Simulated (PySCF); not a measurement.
These 5 structures share the formula C4H9FGe. Method used: PySCF 2.14.0, PBE0-D3(BJ)/def2-SVP geometry optimisation, gas phase. Energies are electronic, without zero-point or thermal terms, for one conformer each. No frequencies were run at this level. Point groups hold within 0.08 Å.

Question: Order them by energy at this level, lowest first, and give relative energies in kcal/mol.
A. `[F:1][C@H:2]1[CH2:3][CH2:4][GeH2:5][CH2:6]1` with F1–C2–C3–C4 65°, C2–C3–C4–Ge5 35°, C3–C4–Ge5–C6 -10°, C4–Ge5–C6–C2 -16°
B. `[CH3:1][C@@H:2]1[GeH2:3][CH2:4][C@H:5]1[F:6]` with C1–C2–Ge3–C4 -96°, C2–Ge3–C4–C5 -19°, Ge3–C4–C5–F6 -90°, C1–C2–C5–C4 91°
C. `[CH3:1][Ge@H:2]1[CH2:3][C@H:4]([F:5])[CH2:6]1` with C1–Ge2–C3–C4 132°, Ge2–C3–C4–F5 90°, C3–C4–C6–Ge2 24°, C1–Ge2–C6–C4 -132°
D. `[F:1][C@@H:2]1[CH2:3][CH2:4][CH2:5][GeH2:6]1` with F1–C2–C3–C4 -74°, C2–C3–C4–C5 -54°, C3–C4–C5–Ge6 36°, C4–C5–Ge6–C2 -11°
E. `[CH3:1][Ge@H:2]1[CH2:3][C@@H:4]([F:5])[CH2:6]1` with C1–Ge2–C3–C4 93°, Ge2–C3–C4–F5 -89°, C3–C4–C6–Ge2 -24°, C1–Ge2–C6–C4 -92°

Answer: A (0.0), D (7.2), E (13.3), C (14.0), B (20.2).

As drawn, the highest has a four-membered ring, which the lowest lacks. Neighbours under 2.5 kcal/mol apart ([CH3][Ge@H]1[CH2][C@@H](F)[CH2]1 and [CH3][Ge@H]1[CH2][C@H](F)[CH2]1) can change places with a better method, another conformer or zero-point energy. [CH3][Ge@H]1[CH2][C@@H](F)[CH2]1 and [CH3][Ge@H]1[CH2][C@H](F)[CH2]1 are stereoisomers, 0.7 kcal/mol apart in the conformers taken.

| SMILES | E (Eh) | E rel (kcal/mol) | dipole (D) | point group | A, B, C (MHz) |
| --- | --- | --- | --- | --- | --- |
| F[C@H]1C[CH2][GeH2][CH2]1 | -2333.70210 | 0.0 | 1.64 | C1 | 3904, 1850, 1579 |
| F[C@@H]1CC[CH2][GeH2]1 | -2333.69056 | 7.2 | 1.70 | C1 | 3047, 2306, 1564 |
| [CH3][Ge@H]1[CH2][C@@H](F)[CH2]1 | -2333.68085 | 13.3 | 1.23 | – | 3773, 1925, 1693 |
| [CH3][Ge@H]1[CH2][C@H](F)[CH2]1 | -2333.67982 | 14.0 | 2.32 | near Cs | 5716, 1542, 1498 |
| C[C@@H]1[GeH2][CH2][C@H]1F | -2333.66995 | 20.2 | 1.71 | C1 | 2872, 2172, 1560 |

How do the relative energies change in single points at PBE/pcSseg-2 (no added dispersion term) on the same geometries?

```tsv
SMILES	PBE0-D3(BJ)/def2-SVP (kcal/mol)	PBE/pcSseg-2 (kcal/mol)	shift
F[C@H]1C[CH2][GeH2][CH2]1	0.0	0.0	0.0
F[C@@H]1CC[CH2][GeH2]1	7.2	6.2	-1.0
[CH3][Ge@H]1[CH2][C@@H](F)[CH2]1	13.3	9.8	-3.5
[CH3][Ge@H]1[CH2][C@H](F)[CH2]1	14.0	10.1	-3.9
C[C@@H]1[GeH2][CH2][C@H]1F	20.2	18.4	-1.8
```

Each column counts from its own lowest isomer. The order is unchanged; the largest shift is 3.9 kcal/mol.

Wall time of the runs with 15 atoms in the input: PBE0-D3(BJ)/def2-SVP geometry optimisation (5 runs), 62 s to 2.6 min each; PBE/pcSseg-2 NMR shielding (5 runs), 80 s to 2.8 min each. They ran on one thread of various Arm Neoverse processors. The times give a sense of scale, and aren't a controlled comparison. The hosts were shared, so the times are rough.
